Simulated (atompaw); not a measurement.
LDA (PW92) PAW (atompaw) dataset for tungsten, scalar-relativistic all-electron reference.

| Quantity | Value |
| --- | --- |
| Element | tungsten (W) |
| Generator | atompaw 4.2.0.5 |
| Type | PAW |
| Functional | LDA (PW92) |
| Relativity | scalar-relativistic |
| Frozen core | [Kr] 4d10 4f14 5s2 |
| Valence charge | 12 |
| Reference configuration | 5p6 5d4 6s1.75 6p0.25 |
| Partial waves | 6s (bound): rc 2.35 bohr; 6s channel at -0.05 Ry: rc 2.35 bohr; 5p (bound): rc 1.50 bohr; 6p (bound): rc 2.35 bohr; 5d (bound): rc 2.20 bohr; 5d channel at 3.3 Ry: rc 2.20 bohr |
| Local potential | troulliermartins scheme with l = 3 at 1 Ry, radius 1.55 bohr |
| Core correction | smooth core density matched at 2.25 bohr |
| Augmentation charge | sinc compensation charge, radius 2.00 bohr; PAW radius 2.35 bohr; waves and projectors: custom rrkj gramschmidtortho |

All-electron outer shells of the reference configuration (LDA (PW92), scalar-relativistic, ld1.x):

| shell | level (eV) | outermost node (bohr) | outermost maximum (bohr) |
| --- | --- | --- | --- |
| 5s | -79.72 | 0.53 | 0.96 |
| 5p | -43.80 | 0.57 | 1.09 |
| 4f | -33.88 | – | 0.43 |
| 6s | -6.19 | 1.28 | 2.64 |
| 5d | -5.05 | 0.63 | 1.50 |
| 6p | -1.69 | 1.53 | 3.70 |

(1) Is a potential produced?

Answers

(1) No. atompaw 4.2.0.5 stopped with "atompaw: The overlap operator has at least one negative eigenvalue!": the overlap operator built from these waves and projectors is not positive definite.

The atompaw run behind this lasted 12 s of wall time on one thread (processor not recorded).
